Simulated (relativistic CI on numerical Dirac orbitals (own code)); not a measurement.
# Line list: Electric-dipole lines, Rn LIX

These numbers are calculated, not measured: Dirac-Coulomb-Breit CI, KLI orbitals optimised for each configuration, a model potential for QED, unscaled Slater integrals (own radial code, finite nucleus).

Configurations in the expansion (outside the closed core [Ne]): 3s2 3p6 3d10, 3s2 3p6 3d9 4s, 3s2 3p6 3d9 4p, 3s2 3p6 3d9 4d, 3s2 3p5 3d10 4s, 3s2 3p6 3d9 4f, 3s2 3p5 3d10 4p, 3s2 3p6 3d8 4s2, 3s2 3p5 3d10 4d, 3s2 3p6 3d8 4s 4p, 3s 3p6 3d10 4s, 3s2 3p6 3d9 5s, 3s2 3p5 3d10 4f, 3s2 3p6 3d8 4p2, 3s2 3p6 3d8 4s 4d, 3s2 3p6 3d9 5p, 3s2 3p5 3d9 4s2, 3s 3p6 3d10 4p, 3s2 3p6 3d8 4p 4d, 3s2 3p6 3d9 5d, 3s2 3p6 3d9 5f, 3s2 3p5 3d9 4s 4p, 3s2 3p6 3d9 5g, 3s2 3p6 3d8 4d2, 3s 3p6 3d10 4d, 3s2 3p5 3d9 4p2, 3s2 3p5 3d9 4s 4d, 3s 3p6 3d10 4f, 3s 3p6 3d9 4s2, 3s2 3p5 3d10 5s, 3s2 3p4 3d10 4s2, 3s2 3p6 3d9 6s, 3s2 3p5 3d9 4p 4d, 3s2 3p6 3d9 6p, 3s2 3p5 3d10 5p, 3s2 3p6 3d9 6d. Levels of other configurations are missing.

| λ vac (nm) | Lower | Upper | A (s⁻¹) | log gf | S velocity/length |
| --- | --- | --- | --- | --- | --- |
| 0.28471 | 3s2 3p6 3d10 1S_0 [1] | 3s2 3p6 3d9 5f 1P°_1 [162] | 2.84e+14 | 0.02 | 0.94 |
| 0.29332 | 3s2 3p6 3d10 1S_0 [1] | 3s2 3p6 3d9 5f 1P°_1 [131] | 3.05e+14 | 0.07 | 0.94 |
| 0.35373 | 3s2 3p6 3d10 1S_0 [1] | 3s2 3p5 3d10 4d 1P°_1 [69] | 2.38e+14 | 0.13 | 0.98 |
| 0.38107 | 3s2 3p6 3d10 1S_0 [1] | 3s2 3p6 3d9 4f 1P°_1 [59] | 8.03e+14 | 0.72 | 0.95 |
| 0.39641 | 3s2 3p6 3d10 1S_0 [1] | 3s2 3p6 3d9 4f 3D°_1 [51] | 4.18e+14 | 0.47 | 0.95 |
| 0.84730 | 3s2 3p6 3d9 4p 3F°_4 [10] | 3s2 3p6 3d9 5d 3G_5 [109] | 1.63e+13 | 0.28 | 1.00 |
| 0.90936 | 3s2 3p6 3d9 4d 3G_4 [19] | 3s2 3p6 3d9 5f 3H°_5 [122] | 2.98e+13 | 0.61 | 0.98 |
| 0.93634 | 3s2 3p6 3d9 4d 3G_5 [23] | 3s2 3p6 3d9 5f 3H°_6 [126] | 3.22e+13 | 0.74 | 0.99 |
| 0.93668 | 3s2 3p6 3d9 4d 3G_4 [35] | 3s2 3p6 3d9 5f 3H°_5 [158] | 3.21e+13 | 0.67 | 0.99 |
| 0.93879 | 3s2 3p6 3d9 4d 3F_4 [26] | 3s2 3p6 3d9 5f 3G°_5 [129] | 2.72e+13 | 0.60 | 0.99 |
| 1.0521 | 3s2 3p6 3d9 4f 3H°_4 [52] | 3s2 3p6 3d9 5g 3I_5 [166] | 5.63e+13 | 1.01 | 0.99 |
| 1.0530 | 3s2 3p6 3d9 4f 3H°_5 [42] | 3s2 3p6 3d9 5g 3I_6 [143] | 5.61e+13 | 1.08 | 0.99 |
| 1.0559 | 3s2 3p6 3d9 4f 3F°_3 [44] | 3s2 3p6 3d9 5g 3G_4 [147] | 3.88e+13 | 0.77 | 0.99 |
| 1.0569 | 3s2 3p6 3d9 4f 3G°_4 [45] | 3s2 3p6 3d9 5g 3H_5 [146] | 4.71e+13 | 0.94 | 0.99 |
| 1.0584 | 3s2 3p6 3d9 4f 3G°_3 [54] | 3s2 3p6 3d9 5g 3H_4 [167] | 5.00e+13 | 0.88 | 0.99 |
| 1.0609 | 3s2 3p6 3d9 4f 3H°_6 [46] | 3s2 3p6 3d9 5g 3I_7 [148] | 5.74e+13 | 1.16 | 0.99 |
| 1.0630 | 3s2 3p6 3d9 4f 3H°_5 [56] | 3s2 3p6 3d9 5g 3I_6 [170] | 5.72e+13 | 1.10 | 0.99 |
| 1.0640 | 3s2 3p6 3d9 4f 3F°_3 [57] | 3s2 3p6 3d9 5g 3F_4 [172] | 5.28e+13 | 0.91 | 0.99 |
| 1.0653 | 3s2 3p6 3d9 4f 3F°_4 [48] | 3s2 3p6 3d9 5g 3G_5 [153] | 4.72e+13 | 0.95 | 0.99 |
| 1.0664 | 3s2 3p6 3d9 4f 3G°_4 [58] | 3s2 3p6 3d9 5g 3H_5 [171] | 5.29e+13 | 1.00 | 0.99 |
| 1.0671 | 3s2 3p6 3d9 4f 3G°_5 [49] | 3s2 3p6 3d9 5g 3H_6 [152] | 5.13e+13 | 1.06 | 0.99 |
| 1.0679 | 3s2 3p6 3d9 4f 1F°_3 [50] | 3s2 3p6 3d9 5g 3F_4 [151] | 4.42e+13 | 0.83 | 0.99 |
| 2.9695 | 3s2 3p6 3d9 4p 3P°_2 [4] | 3s2 3p6 3d9 4d 3D_2 [20] | 1.85e+12 | 0.09 | 0.96 |
| 2.9872 | 3s2 3p6 3d9 4p 3F°_2 [8] | 3s2 3p6 3d9 4d 3G_3 [31] | 2.35e+12 | 0.34 | 1.02 |
| 2.9919 | 3s2 3p6 3d9 4p 3F°_3 [5] | 3s2 3p6 3d9 4d 3G_4 [19] | 2.33e+12 | 0.45 | 1.02 |
| 3.4250 | 3s2 3p6 3d9 4s 3D_3 [2] | 3s2 3p6 3d9 4p 3D°_3 [13] | 9.40e+11 | 0.06 | 0.97 |
| 3.4838 | 3s2 3p6 3d9 4s 3D_2 [7] | 3s2 3p6 3d9 4p 3F°_3 [16] | 1.59e+12 | 0.31 | 1.04 |
| 3.4872 | 3s2 3p6 3d9 4s 3D_3 [2] | 3s2 3p6 3d9 4p 3F°_4 [10] | 1.58e+12 | 0.41 | 1.05 |
| 3.4884 | 3s2 3p6 3d9 4s 1D_2 [3] | 3s2 3p6 3d9 4p 1D°_2 [11] | 1.25e+12 | 0.06 | 0.98 |
| 5.3009 | 3s2 3p6 3d9 4p 3F°_4 [10] | 3s2 3p6 3d9 4d 3G_5 [23] | 5.34e+11 | 0.39 | 1.05 |

Terms are leading LS components. Brackets give the number of a level in order of energy, since labels repeat. The list gives strong lines, with weight on those to low levels, among the lowest 400 of 2285 levels, so that lines to higher ones, which can be the strongest, are missing. Levels whose partners in the same complex of configurations lie outside the list can be far off, and so can their lines. Rates are taken at the computed energies, electric ones in the length gauge. A velocity-to-length ratio far from 1 marks an uncertain rate.

At this charge energies of transitions that change n are usually good to better than 1 %, and those within a shell (Δn = 0) to a few per cent.

LS names give the leading component of a level, which can be under half, so a name can repeat, a term be missing and a line seem to break the LS rules.

Cost: the calculation behind this took 4.8 s of wall time on one thread (processor not recorded).
